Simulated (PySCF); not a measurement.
## Radial density of Sg⁸⁴⁺ (seaborgium, charge +84)

UHF, [Ar] 3d4, high-spin 5D determinant. All numbers are calculated (PySCF 2.14, the spin-free X2C one-electron Hamiltonian (Gaussian nucleus), in an even-tempered Gaussian basis (16 s from 32 bohr⁻², ratio 2.5; 13 p from 42 bohr⁻², ratio 2.5; 7 d from 42 bohr⁻², ratio 2.5; 4 f from 150 bohr⁻², ratio 2.7; 3 g from 230 bohr⁻², ratio 2.7)).

```tsv
r (bohr)	4πr²ρ (e/bohr)	4πr²(ρα − ρβ)
0.0150	136.6	0.2027
0.0253	189.3	1.9045
0.0426	178.4	11.5832
0.0716	108.8	34.6514
0.120	113.8	31.7471
0.202	14.91	3.9607
0.341	0.09595	0.0311
```

Densities and radii are taken from the X2C orbitals without a picture-change correction, which distorts them close to the nucleus.

Spin-orbit coupling is strong in this species (close to jj coupling), so the high-spin LS determinant is a model state, not a physical level.
